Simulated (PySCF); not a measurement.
CH5BGeO3

CH5BGeO3 is a carbene (divalent C1, bonded to 1 Ge + 1 O), neutral, singlet. The structure, one conformer, was relaxed in the gas phase by PBE0-D3(BJ)/def2-SVP. No frequency run checks that it is a minimum.

The lowest triplet lies only 0.36 eV up at this geometry (Tamm-Dancoff CAM-B3LYP/def2-SVPD) and falls further when it relaxes, so it may lie near or below this singlet. Shieldings at and next to the centre that carries it rest on this small gap and are unreliable.

SMILES: OB(O)O[C][GeH3]

Coordinates in Å:
```
C1     -1.174    0.456   -1.136
Ge2    -0.596   -1.486   -1.002
O3     -0.637    1.284   -0.284
B4      0.424    1.127    0.632
O5      0.314    1.680    1.857
O6      1.513    0.463    0.209
H7      0.390   -1.728   -2.162
H8      0.019   -2.036    0.314
H9     -1.883   -2.279   -1.301
H10    -0.530    2.123    1.998
H11     2.191    0.369    0.886
```

Shieldings: GIAO PBE0/pcSseg-1. Shifts are against computed references at the same level: C TMS (σ 184.4 ppm), H TMS (σ 31.27 ppm). Core levels by delta-SCF with SCAN, pcX-2 on the ionised atom and pcseg-1 elsewhere, spin-free X2C; from the vacuum level, for chosen atoms.

**Question.** Give the NMR and core-level values of the distinct atoms.

**Answer.** 
| atoms | bonded to | σ (ppm) | δ (ppm) | core level (eV) |
| --- | --- | --- | --- | --- |
| C1 | 1 Ge + 1 O | -826.2 | 1010.7 | 1s 292.35 |
| Ge2 | 1 C + 3 H | 1620.6 | - | - |
| O3 | 1 B + 1 C | -519.1 | - | 1s 540.06 |
| B4 | 3 O | 89.8 | - | - |
| O5 | 1 B + 1 H | 237.1 | - | 1s 540.16 |
| O6 | 1 B + 1 H | 241.3 | - | 1s 540.12 |
| H7 H8 H9 | 1 Ge | 25.93 | 5.34 | - |
| H10 | 1 O | 26.01 | 5.25 | - |
| H11 | 1 O | 27.54 | 3.72 | - |

Values are those of this one static structure, with the three H of a rotating XH3 group averaged; atoms that internal rotation interchanges would show their mean in an NMR spectrum. The mean hides a wide spread in H7 H8 H9 (σ from 24.2 to 27.4 ppm).

The core-hole state of C1 is spin-contaminated (⟨S²⟩ 0.85 against 0.75 for a pure doublet), so that value and differences from it are less sure.

Core levels of B4 are left out, their hole states being strongly spin-contaminated.

**Question.** By CAM-B3LYP/def2-SVPD (TDDFT singlets, Tamm-Dancoff triplets, ionisation by delta-SCF), where does absorption start, and what does vertical ionisation take?

**Answer.** The first singlet with intensity lies at 4.54 eV (f 0.008); what lies below it is dark. The lowest singlet lies at 1.43 eV (f 0.001), the strongest of the first 6 at 5.36 eV (f 0.099), the lowest triplet at 0.36 eV; vertical ionisation takes 7.69 eV.

Shieldings and excitations lack spin-orbit coupling, which matters at and next to atoms heavier than Zn.
